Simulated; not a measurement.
A made-up structure of C2H5BN (charge -1), closed shell:

```csv
atom,x (Å),y (Å),z (Å)
B1,-0.1400,0.0308,0.6160
C2,-0.1474,0.6465,-0.8112
C3,0.4842,-0.8319,-0.4090
N4,-0.3376,-0.0870,1.8726
H5,0.5331,1.4302,-1.0262
H6,-1.0602,0.6614,-1.3499
H7,-0.0473,-1.7537,-0.6543
H8,1.5634,-0.9766,-0.3272
H9,-0.8133,0.7604,2.2025
```

It is relaxed with PBE-D4/def2-SVPD and then PBE0-D4/def2-TZVPD. Atoms count as bonded within 1.22 times the sum of their covalent radii (H–H: 0.88 Å). The end point is not checked to be a true minimum.

(1) Does its bonding change? (A judgement: the text doesn't fix the answer.)

Results:

(1) By the calculation: No: no bond forms or breaks.

Where it ends: The first stage lowers the energy by 0.85 eV in 5 steps. It ends as C₂H₅BN ([NH][B]1[CH2][CH2]1), total charge -1:
```tsv
atom	x (Å)	y (Å)	z (Å)
B1	-0.1353	-0.0312	0.7427
C2	-0.1219	0.5571	-0.7236
C3	0.4980	-0.8491	-0.4351
N4	-0.4318	0.0269	2.0651
H5	0.5825	1.3340	-1.0271
H6	-1.0154	0.5633	-1.3512
H7	-0.0189	-1.6971	-0.8884
H8	1.5791	-0.9263	-0.5651
H9	-0.9013	0.9026	2.2958
```

Labels in which every atom is bracketed show which atoms are joined, not bond orders.

For scale, one of the runs: PBE0-D4/def2-TZVPD relaxation, 193 basis functions, launched by `dft run in.yaml --threads 2 --pin off --events-out ev --progress --plain --max-ram 4352MiB`. The run took about 15 s on 2 CPU threads of an Intel Xeon 6975P-C (shared host).
